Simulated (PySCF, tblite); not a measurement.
Species: C₆H₁₀BClGe.
Numbering: `[Cl:1][C@@H:2]1[C@@H:3]2[BH:4][CH:5]=[CH:6][C@H:7]1[CH2:8][GeH2:9]2` (hydrogens: H10 on C2; H11 on C3; H12 on B4; H13 on C5; H14 on C6; H15 on C7; H16, H17 on C8; H18, H19 on Ge9)

Jobs on this species (19 atoms, 100 electrons) with PySCF (density fitting) and tblite. Hardware of each: one thread of an Arm Neoverse V1, shared host. Times come from a shared host and carry two figures at best.

```json
{"level and settings": "PBE0/pcSseg-1", "work": "shieldings, ring-centre shieldings, charges and field gradients", "basis functions": "234", "SCF cycles": "?", "wall time": "?"}
{"level and settings": "GFN2-xTB", "work": "Hessian by finite differences", "basis functions": "–", "SCF cycles": "–", "wall time": "–"}
{"level and settings": "GFN2-xTB", "work": "L-BFGS relaxation", "basis functions": "–", "SCF cycles": "–", "wall time": "–"}
```

Question: Fill in the missing figures.

Answer: 
- PBE0/pcSseg-1; shieldings, ring-centre shieldings, charges and field gradients: 65 s, 12 SCF cycles
